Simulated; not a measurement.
Ra I, 88 electrons, occupied as [Rn] 7s2.

Method: non-relativistic Kohn-Sham, exchange-only PBE, spin-polarised, spherical densities, point nucleus; relativity is left out, which matters for an element this heavy; computed with a radial shooting solver on a logarithmic mesh with Libxc functionals.

Energy parts (eV):
part                   energy
total              -628385.71
kinetic             628385.71
electron-nucleus  -1491962.23
Hartree             246068.34
exchange            -10877.54

Orbitals (lengths in bohr, moments of r in powers of bohr):
[
 {"orbital": "1s", "occ.": "2", "eigenvalue (eV)": "-91562.54", "<r^2>": "0.0003947", "<1/r>": "87.44"},
 {"orbital": "2s", "occ.": "2", "eigenvalue (eV)": "-15710.47", "<r^2>": "0.006084", "<1/r>": "20.69"},
 {"orbital": "2p", "occ.": "6", "eigenvalue (eV)": "-15173.40", "<r^2>": "0.004473", "<1/r>": "20.73"},
 {"orbital": "3s", "occ.": "2", "eigenvalue (eV)": "-3881.609", "<r^2>": "0.03695", "<1/r>": "8.108"},
 {"orbital": "3p", "occ.": "6", "eigenvalue (eV)": "-3621.752", "<r^2>": "0.03379", "<1/r>": "8.070"},
 {"orbital": "3d", "occ.": "10", "eigenvalue (eV)": "-3136.464", "<r^2>": "0.02569", "<1/r>": "8.016"},
 {"orbital": "4s", "occ.": "2", "eigenvalue (eV)": "-939.3033", "<r^2>": "0.1694", "<1/r>": "3.632"},
 {"orbital": "4p", "occ.": "6", "eigenvalue (eV)": "-821.6630", "<r^2>": "0.1710", "<1/r>": "3.552"},
 {"orbital": "4d", "occ.": "10", "eigenvalue (eV)": "-603.1070", "<r^2>": "0.1725", "<1/r>": "3.393"},
 {"orbital": "4f", "occ.": "14", "eigenvalue (eV)": "-302.5832", "<r^2>": "0.1702", "<1/r>": "3.131"},
 {"orbital": "5s", "occ.": "2", "eigenvalue (eV)": "-193.1875", "<r^2>": "0.7520", "<1/r>": "1.640"},
 {"orbital": "5p", "occ.": "6", "eigenvalue (eV)": "-149.7774", "<r^2>": "0.8349", "<1/r>": "1.546"},
 {"orbital": "5d", "occ.": "10", "eigenvalue (eV)": "-75.4817", "<r^2>": "1.104", "<1/r>": "1.331"},
 {"orbital": "6s", "occ.": "2", "eigenvalue (eV)": "-27.4531", "<r^2>": "3.965", "<1/r>": "0.6815"},
 {"orbital": "6p", "occ.": "6", "eigenvalue (eV)": "-16.2065", "<r^2>": "5.234", "<1/r>": "0.5922"},
 {"orbital": "7s", "occ.": "2", "eigenvalue (eV)": "-2.4314", "<r^2>": "32.95", "<1/r>": "0.2310"}
]

The highest occupied level is 7s at -2.431 eV. Summed over all electrons, <r^2> = 128.8 bohr^2, which gives a Langevin (diamagnetic) susceptibility term of -102 x 10^-6 cm^3/mol. Virial ratio -V/T = 2.00000. The density falls to 0.001 e/bohr^3 at r = 5.67 bohr. The electron density at the nucleus is 4.911e+05 e/bohr^3.

Cost: the calculation behind this needed 0.43 s (wall time) on one thread (processor not recorded).
